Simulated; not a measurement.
H4SSi2, SMILES `[SiH3][Si]S` (lower singlet) (charge 0, multiplicity 1). This singlet lies 1.17 eV below the relaxed triplet at the level frozen-core CCSD(T)/cc-pVTZ.

Z-matrix (Å, degrees):
```
Si
H 1 1.4903
H 1 1.4920 2 108.51
H 1 1.4920 2 108.51 3 115.96
Si 1 2.3978 2 115.68 3 -122.02
S 5 2.1142 1 91.54 2 -0.20
H 6 1.3488 5 98.35 1 -179.99
```
Charge 0, multiplicity 1.

The restricted HF start is unstable towards unrestricted orbitals.

**Question.** Give the natural occupations of the active orbitals, the CASSCF energy and the corrected energy for frozen-core SC-NEVPT2@CASSCF(2e,2o)/cc-pVTZ // PBE0-D3(BJ)/def2-TZVP.

**Answer.** 
The natural occupations is 1.93, 0.07, the CASSCF energy comes out as -977.7677 Ha and the corrected energy comes out as -978.1530 Ha.
